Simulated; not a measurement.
C2H8GeSi can be A, `C=C[SiH2][GeH3]`, or B, `C[CH]1[SiH2][GeH2]1`.

Gas-phase electronic energies from the program, PBE0-D4/def2-TZVP geometries. CCSD(T)/CBS adds triple-zeta CCSD(T) − MP2 to the extrapolated MP2 energy (def2 sets, frozen cores). Functionals use def2-TZVPP. B3LYP here is the variant with VWN-RPA as its local correlation; programs differ in this. For Ge outer-core shells are correlated without core-valence functions, which leaves a few kJ/mol of doubt a bond. Scalar relativity is left out up to krypton. Each species was taken in one conformer, which may not be the lowest.

Problem. Which is lower in electronic energy at CCSD(T)/CBS, and by how much? (Best estimate.)

Solution. The calculation gave: A, by 40.4 kJ/mol.

Problem. Give E(B) − E(A) in kJ/mol with PBE-D4, MP2/def2-TZVPP, B2PLYP, PBE0-D4, B3LYP, CCSD/def2-TZVPP, HF/def2-TZVPP. (Best estimate.)

Solution. The program gave: PBE-D4 31.7, MP2/def2-TZVPP 32.2, B2PLYP 50.2, PBE0-D4 30.8, B3LYP 57.5, CCSD/def2-TZVPP 49.0, HF/def2-TZVPP 83.0. None reverses the order clearly.

Largest T1 diagnostic: 0.012.

In def2-TZVPP, CCSD(T) changes the Hartree–Fock value by −37.8 kJ/mol (the triples alone add −3.8 kJ/mol) and MP2 changes it by −50.8 kJ/mol.

Wall-clock times of runs on species here (12 atoms): PBE-D4/def2-TZVPP single point (2 runs), 1.9 to 2.8 s each; CCSD(T)/def2-TZVPP single point (2 runs), 52 s to 3.5 min each. They ran on 4 threads of Arm Neoverse V1 or Intel Xeon 6975P-C. The hosts were shared, and the program was a development build.
